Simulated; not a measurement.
The numbers below are computed, except where a source is named.
Ionisation ladder of lanthanum, from La XLV to La LVII. Each ion is in the ground configuration listed by NIST, and IE = E(next ion) - E(this ion), with E = 0 for the bare nucleus. Level of theory: scalar-relativistic Kohn-Sham, PBE, spin-unpolarised, spherical densities, point nucleus (a radial shooting solver on a logarithmic mesh with Libxc functionals).

| species | configuration | IE, Delta-SCF (eV) | -e(HOMO) (eV) | HOMO | IE, NIST (eV) | kind | error (eV) |
|---|---|---|---|---|---|---|---|
| La XLV | [Ne] 3s2 3p1 | 3443.6 | 3398.5 | 3p | 3515 | theory | -71.4 |
| La XLVI | [Ne] 3s2 | 3719.2 | 3676.1 | 3s | 3704 | theory | +15.2 |
| La XLVII | [Ne] 3s1 | 3807.4 | 3763.8 | 3s | 3800 | theory | +7.4 |
| La XLVIII | [Ne] | 8816.5 | 8693.1 | 2p | 8669 | theory | +147.5 |
| La XLIX | [He] 2s2 2p5 | 9070.9 | 8946.3 | 2p | 8914 | theory | +156.9 |
| La L | [He] 2s2 2p4 | 9327.3 | 9201.5 | 2p | 9184 | theory | +143.3 |
| La LI | [He] 2s2 2p3 | 9585.3 | 9458.6 | 2p | 9437 | theory | +148.3 |
| La LII | [He] 2s2 2p2 | 9844.4 | 9717.0 | 2p | 10136 | theory | -291.6 |
| La LIII | [He] 2s2 2p1 | 10103.9 | 9976.3 | 2p | 10426 | theory | -322.1 |
| La LIV | [He] 2s2 | 10826.6 | 10718.9 | 2s | 10789 | theory | +37.6 |
| La LV | [He] 2s1 | 11039.6 | 10935.7 | 2s | 11033.4 | theory | +6.2 |
| La LVI | [He] | 45347 | 44886 | 1s | 45145.0 | theory | +202.4 |
| La LVII | 1s1 | 46210 | 45802 | 1s | 46245.8 | theory | -36.1 |

Reference values: NIST Atomic Spectra Database (exp. = measured, semi-emp. = semi-empirical, theory = theoretical value adopted there). The ionisation energy per charge of the ion left behind rises most, in proportion, at La LVI ([He]), from 200.72 to 809.77 eV. Spin polarisation and multiplet splitting are left out, so open shells lie too high by an amount that depends on their filling. Spin-orbit splitting is averaged out at the scalar-relativistic level. Nuclear size, the Breit interaction and QED, all absent here, shift the 1s and 2s values of heavy ions.

Beside tabulated values, note that spin-unpolarised runs miss the spin-polarisation part of the exchange energy of open shells.

Time and hardware: 13 timed runs behind this took 0.03 to 0.09 s of wall time each (median 0.06 s), on one thread (processor not recorded).
